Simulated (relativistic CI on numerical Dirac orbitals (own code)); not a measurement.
Calculated levels, Np⁸⁵⁺

Computed by Dirac-Coulomb-Breit CI, separate exchange-only KLI orbitals for each configuration, model QED, unscaled Slater integrals (own radial code, finite nucleus).

Configuration list (outside the closed core 1s2): 2s2.2p4, 2s.2p5, 2p6, 2s2.2p3.3s, 2s2.2p3.3p, 2p5.3s, 2s2.2p3.3d, 2p5.3p, 2p5.3d, 2s.2p4.3s, 2s.2p4.3p, 2s.2p4.3d, 2s2.2p3.4s, 2s2.2p3.4p, 2s2.2p3.4d, 2s2.2p3.4f, 2s2.2p2.3s2, 2s2.2p2.3s.3p, 2s2.2p3.5s, 2s2.2p2.3s.3d, 2s2.2p3.5p, 2s2.2p2.3p2, 2s2.2p3.5d, 2s2.2p3.5f, 2s2.2p3.5g, 2s.2p4.4s, 2s2.2p2.3p.3d, 2s.2p4.4p, 2s.2p3.3s2, 2s2.2p2.3d2, 2s.2p4.4d, 2s.2p4.4f, 2s.2p3.3s.3p, 2s.2p3.3s.3d, 2s.2p3.3p2, 2s.2p3.3p.3d. Levels of other configurations are missing.

The lowest level is 2s2.2p4 3P_2, with 67 % of that term; Hund's rules for 2s2.2p4 give 3P with J = 2, in agreement.

```tsv
No.	Configuration	Term	J	E (eV)	%	jj configuration (%)
1	2s2.2p4	3P	2	0.0	67	2p3/2^2 (100)
2	2s2.2p4	1S	0	87.2	66	2p3/2^2 (100)
3	2s2.2p4	3P	1	4165.7	100	2p1/2 2p3/2^3 (100)
4	2s2.2p4	1D	2	4182.6	67	2p1/2 2p3/2^3 (100)
5	2s.2p5	3P°	2	4762.0	100	2s 2p3/2^3 (100)
6	2s.2p5	1P°	1	4881.8	65	2s 2p3/2^3 (100)
7	2s2.2p4	3P	0	8401.6	66	2p3/2^4 (100)
8	2s.2p5	3P°	0	8950.2	100	2s 2p1/2 2p3/2^4 (100)
9	2s.2p5	3P°	1	8993.7	65	2s 2p1/2 2p3/2^4 (100)
10	2p6	1S	0	9695.2	100	closed (100)
11	2p3(2P°).3s	3P°	2	13559.0	49	2p3/2 3s (100)
12	2p3(2P°).3s	1P°	1	13571.7	33	2p3/2 3s (100)
13	2p3(2P°).3p	3D	2	13739.3	26	2p3/2 3p1/2 (100)
14	2p3(2P°).3p	3P	1	13739.3	33	2p3/2 3p1/2 (100)
15	2p3(2P°).3p	3D	3	14939.3	51	2p3/2 3p3/2 (100)
16	2p3(4S°).3p	3P	1	14940.7	34	2p3/2 3p3/2 (100)
17	2p3(2P°).3p	3P	2	14981.0	46	2p3/2 3p3/2 (100)
18	2p3(2D°).3p	3P	0	15018.5	68	2p3/2 3p3/2 (100)
19	2p3(2P°).3d	3D°	2	15097.9	33	2p3/2 3d3/2 (100)
20	2p3(2P°).3d	3F°	3	15107.4	27	2p3/2 3d3/2 (100)
21	2p3(2P°).3d	3D°	1	15113.8	36	2p3/2 3d3/2 (100)
22	2p3(2P°).3d	3P°	0	15122.7	66	2p3/2 3d3/2 (100)
23	2p3(2P°).3d	3F°	4	15371.8	52	2p3/2 3d5/2 (100)
24	2p3(4S°).3d	3D°	2	15388.0	34	2p3/2 3d5/2 (100)
25	2p3(2P°).3d	3D°	3	15407.2	49	2p3/2 3d5/2 (100)
26	2p3(2P°).3d	1P°	1	15426.7	31	2p3/2 3d5/2 (100)
27	2p3(4S°).3s	5S°	2	17711.1	54	2p1/2 2p3/2^2 3s (100)
28	2p3(4S°).3s	3S°	1	17728.0	56	2p1/2 2p3/2^2 3s (100)
29	2p3(2D°).3s	3D°	3	17733.3	100	2p1/2 2p3/2^2 3s (100)
30	2p3(2D°).3s	1D°	2	17746.9	68	2p1/2 2p3/2^2 3s (100)
31	2p3(2P°).3s	3P°	0	17816.0	100	2p1/2 2p3/2^2 3s (100)
32	2p3(2P°).3s	3P°	1	17819.3	67	2p1/2 2p3/2^2 3s (100)
33	2p3(4S°).3p	5P	1	17884.4	46	2p1/2 2p3/2^2 3p1/2 (100)
34	2p3(2D°).3p	3F	2	17891.5	34	2p1/2 2p3/2^2 3p1/2 (100)
35	2p3(2D°).3p	3F	3	17905.2	44	2p1/2 2p3/2^2 3p1/2 (100)
36	2p3(2D°).3p	3P	2	17973.8	49	2p1/2 2p3/2^2 3p1/2 (99)
37	2p3(2P°).3p	3D	1	17984.8	74	2p1/2 2p3/2^2 3p1/2 (100)
38	2p3(2P°).3p	3P	0	18060.5	66	2p1/2 2p3/2^2 3p1/2 (99)
39	2s.2p4(3P)<4P>.3s	5P	3	18227.7	68	2s 2p3/2^2 3s (100)
40	2s.2p4(3P)<4P>.3s	3P	2	18272.1	57	2s 2p3/2^2 3s (100)
41	2s.2p4(1S)<2S>.3s	3S	1	18383.6	66	2s 2p3/2^2 3s (100)
42	2s.2p4(3P)<2P>.3s	1P	1	18394.9	35	2s 2p3/2^2 3s (100)
43	2s.2p4(3P)<2P>.3s	3P	2	18406.7	58	2s 2p3/2^2 3s (100)
44	2s.2p4(3P)<4P>.3p	3D°	3	18416.4	41	2s 2p3/2^2 3p1/2 (100)
45	2s.2p4(3P)<4P>.3p	5P°	2	18417.8	29	2s 2p3/2^2 3p1/2 (100)
```

Energies count from the lowest computed level; ° marks odd parity. Percentages are summed over parent terms; the parents shown are those of the largest component, closed shells are left out there, and <> holds an intermediate term. Filled j subshells are mostly left out of the jj labels.

The mean weight of the leading LS term, summed over parents, in these 45 levels is 57 %, and that of the leading jj configuration (from the same eigenvectors) 100 %, so the LS labels are nominal.

At this charge energies of transitions that change n are usually good to better than 1 %, and those within a shell (Δn = 0) to a few per cent.

LS names give the leading component of a level, which can be under half, so a name can repeat, a term be missing and a line seem to break the LS rules.

Run time: the run behind this took 8.1 s of wall time on one thread (processor not recorded).
